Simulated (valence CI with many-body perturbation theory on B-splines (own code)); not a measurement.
**Hyperfine factors and g values of Fl¹⁰⁰⁺**

Computed by configuration interaction combined with many-body perturbation theory (CI+MBPT): four valence electrons over a frozen Dirac-Fock core [Ne], radial functions for each j: 11 s, 11 p, 10 d, 8 f, 5 g, 2 h, with the one-electron correlation potential Σ1, the two-electron term Σ2, the three-electron term Σ3, Breit, model QED; selected CI, second order for the rest, scaled by the run's own slope (own B-spline code, finite nucleus).

No measured spectrum was set against this ion. As an estimate, large intervals hold to a few tenths of a per cent, small ones and those within an open d or f shell to about a per cent. Among the levels kept, up to 1000 cm⁻¹ of a level comes from second order outside the variational space, and about a tenth of that is noise between levels of different J, which matters for small intervals. The start configuration was taken from a lighter ion of the sequence.

A/g_I is the dipole constant over the nuclear g factor μ/I (μ in nuclear magnetons, uniformly magnetised nucleus), B/Q the quadrupole constant per barn. Both hold the static response of the core; the bare values leave it out. Large factors of s and p1/2 electrons are usually good to 5 to 10 %; those of open d and f shells near neutrality can be off by tens of per cent, and small factors of p3/2, d and f electrons come from cancelling terms and can be off by a factor of two or in sign, in half-filled shells by more. B is blank for J = 1/2, where it vanishes, and for nearly pure S terms. Energies count from the lowest level. Levels with J = 0 are left out.

Levels are named by their leading jj configuration (3d3/2^4 stands for four electrons in 3d with j = 3/2), which in mixed levels can hold well under half, so a name can repeat and another be missing. Letters in brackets count levels of one name in rising energy.

| Level | E (eV) | g | A/g_I (MHz) | A/g_I bare | B/Q (MHz/b) | B/Q bare |
| --- | --- | --- | --- | --- | --- | --- |
| (3s^2 3p1/2 3p3/2) J=1 | 3308.5 | 1.470 | -7550000 | -7440000 | 1190000 | 1180000 |
| (3s^2 3p1/2 3p3/2) J=2 | 3321.2 | 1.127 | 9560000 | 9430000 | 2330000 | 2310000 |
| (3s 3p1/2^2 3p3/2) J=2 | 3641.7 | 1.452 | 1.99e+07 | 1.95e+07 | 2300000 | 2280000 |
| (3s 3p1/2^2 3p3/2) J=1 | 3679.1 | 1.035 | -1.54e+07 | -1.52e+07 | 996000 | 988000 |
| (3s^2 3p1/2 3d3/2) J=2 | 3689.5 | 0.740 | 9450000 | 9340000 | 519000 | 526000 |
| (3s^2 3p1/2 3d3/2) J=1 | 3785.9 | 0.893 | -1.09e+07 | -1.07e+07 | 495000 | 495000 |
| (3s 3p1/2^2 3d3/2) J=1 | 4032.8 | 0.459 | -1.87e+07 | -1.84e+07 | 222000 | 226000 |
| (3s 3p1/2^2 3d3/2) J=2 | 4047.2 | 1.069 | 1.98e+07 | 1.95e+07 | 440000 | 448000 |
| (3s^2 3p1/2 3d5/2) J=2 | 4316.5 | 1.260 | -5550000 | -5460000 | 334000 | 333000 |
| (3s^2 3p1/2 3d5/2) J=3 | 4321.8 | 1.075 | 6040000 | 5960000 | 381000 | 381000 |
| (3s 3p1/2^2 3d5/2) J=3 | 4651.0 | 1.302 | 1.31e+07 | 1.29e+07 | 372000 | 372000 |
| (3s 3p1/2^2 3d5/2) J=2 | 4678.8 | 1.029 | -1.27e+07 | -1.25e+07 | 304000 | 305000 |
| (3s^2 3p3/2^2) J=2 | 6649.7 | 1.296 | 1040000 | 1020000 | 56100 | 55500 |
| (3s 3p1/2 3p3/2^2) J=2 [a] | 6929.0 | 1.491 | 9440000 | 9280000 | 149000 | 148000 |
| (3s 3p1/2 3p3/2^2) J=3 | 6963.5 | 1.284 | 1.88e+07 | 1.85e+07 | 105000 | 104000 |
| (3s 3p1/2 3p3/2^2) J=2 [b] | 6998.9 | 1.097 | 3350000 | 3320000 | -16900 | -16400 |
| (3s 3p1/2 3p3/2^2) J=1 [a] | 7004.9 | 1.221 | 9680000 | 9530000 | -1470000 | -1460000 |
| (3s 3p1/2 3p3/2^2) J=1 [b] | 7030.7 | 1.294 | 1.89e+07 | 1.86e+07 | 1410000 | 1400000 |
| (3s^2 3p3/2 3d3/2) J=3 | 7069.7 | 1.044 | 1490000 | 1480000 | 2740000 | 2720000 |
| (3s^2 3p3/2 3d3/2) J=1 | 7091.1 | 1.110 | 1870000 | 1860000 | -1240000 | -1230000 |
| (3s^2 3p3/2 3d3/2) J=2 | 7092.8 | 1.031 | -709000 | -672000 | -84900 | -84200 |
| (3s 3p1/2 3p3/2 3d3/2) J=2 [a] | 7291.1 | 1.065 | 3630000 | 3590000 | -141000 | -140000 |
| (3s 3p1/2 3p3/2 3d3/2) J=1 [a] | 7303.3 | 1.060 | 5820000 | 5750000 | -1080000 | -1070000 |
| (3s 3p1/2 3p3/2 3d3/2) J=3 [a] | 7313.1 | 1.081 | 1.15e+07 | 1.14e+07 | 1080000 | 1080000 |
| (3s 3p1/2 3p3/2 3d3/2) J=4 | 7343.4 | 1.101 | 1.47e+07 | 1.45e+07 | 2690000 | 2680000 |
| (3p1/2^2 3p3/2^2) J=2 | 7344.2 | 1.240 | 1.00e+07 | 9850000 | -121000 | -123000 |
| (3s 3p1/2 3p3/2 3d3/2) J=2 [b] | 7365.9 | 0.892 | 1.09e+07 | 1.07e+07 | -907000 | -895000 |
| (3s 3p1/2 3p3/2 3d3/2) J=3 [b] | 7383.7 | 1.019 | 7160000 | 7060000 | 1520000 | 1520000 |
| (3s 3p1/2 3p3/2 3d3/2) J=1 [b] | 7394.6 | 0.936 | 2.84e+07 | 2.79e+07 | 592000 | 591000 |
| (3s 3p1/2 3p3/2 3d3/2) J=3 [c] | 7397.5 | 1.111 | 6820000 | 6730000 | 2370000 | 2360000 |
| (3s 3p1/2 3p3/2 3d3/2) J=1 [c] | 7400.0 | 1.405 | 2.98e+07 | 2.93e+07 | 737000 | 732000 |
| (3s 3p1/2 3p3/2 3d3/2) J=2 [c] | 7409.4 | 1.220 | 3170000 | 3130000 | 1380000 | 1370000 |
| (3s 3p1/2 3p3/2 3d3/2) J=2 [d] | 7446.4 | 0.985 | -2740000 | -2670000 | 251000 | 254000 |
| (3s 3p1/2 3p3/2 3d3/2) J=1 [d] | 7454.3 | 0.996 | -5270000 | -5160000 | -912000 | -908000 |

Cost: the calculation behind this took 1.9 min of wall time on one thread of Arm Neoverse V2. The host was shared, so the time is rough.
